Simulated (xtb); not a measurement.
xtb input (GFN2-xTB):

```bash
xtb mol.xyz --gfn 2 --sp --chrg 1 --uhf 0
```
mol.xyz:
```
12

C     -1.86965061     0.20288230     0.10853541
C     -0.43259113    -0.09073454    -0.07292925
O      0.00113509    -1.08714066    -0.77414862
O      0.42290164     0.65747984     0.47633148
C      1.87560444     0.41309837     0.33022884
H     -2.33266369     0.36803722    -0.86836569
H     -2.00015828     1.08216939     0.73218121
H     -2.36035060    -0.65762285     0.57193310
H      2.13130095     0.47587414    -0.72366926
H      2.33196564     1.20875074     0.90559841
H      2.10315734    -0.56670400     0.74038699
H     -0.70572139    -1.62469487    -1.17053760
```

End of the output:

```
largest (>0.10) Wiberg bond orders for each atom

 ---------------------------------------------------------------------------
     #   Z sym  total        # sym  WBO       # sym  WBO       # sym  WBO
 ---------------------------------------------------------------------------
     1   6 C    3.955 --     2 C    1.052     7 H    0.965     8 H    0.922
                             6 H    0.922
     2   6 C    3.887 --     4 O    1.435     3 O    1.301     1 C    1.052
     3   8 O    2.351 --     2 C    1.301    12 H    0.829     4 O    0.133
     4   8 O    2.530 --     2 C    1.435     5 C    0.879     3 O    0.133
     5   6 C    3.833 --    10 H    0.970     9 H    0.963    11 H    0.963
                             4 O    0.879
     6   1 H    0.978 --     1 C    0.922
     7   1 H    0.980 --     1 C    0.965
     8   1 H    0.978 --     1 C    0.922
     9   1 H    0.984 --     5 C    0.963
    10   1 H    0.980 --     5 C    0.970
    11   1 H    0.984 --     5 C    0.963
    12   1 H    0.852 --     3 O    0.829
 ---------------------------------------------------------------------------

Topologies differ in total number of bonds
Writing topology from bond orders to xtbtopo.mol

molecular dipole:
                 x           y           z       tot (Debye)
 q only:       -0.548      -0.394      -0.291
   full:       -0.736      -0.561      -0.414       2.577
molecular quadrupole (traceless):
                xx          xy          yy          xz          yz          zz
 q only:        9.432       3.475      -3.790       2.805       2.888      -5.642
  q+dip:        7.189       4.457      -2.892       3.427       2.298      -4.297
   full:        7.650       4.321      -3.208       3.339       2.045      -4.442

           -------------------------------------------------
          | TOTAL ENERGY              -17.679013405022 Eh   |
          | GRADIENT NORM               0.031157525111 Eh/α |
          | HOMO-LUMO GAP               4.781421796258 eV   |
           -------------------------------------------------

------------------------------------------------------------------------
Note: The following floating-point exceptions are signalling: IEEE_UNDERFLOW_FLAG IEEE_DENORMAL
normal termination of xtb
------------------------------------------------------------------------
 total:
 SCF:
```
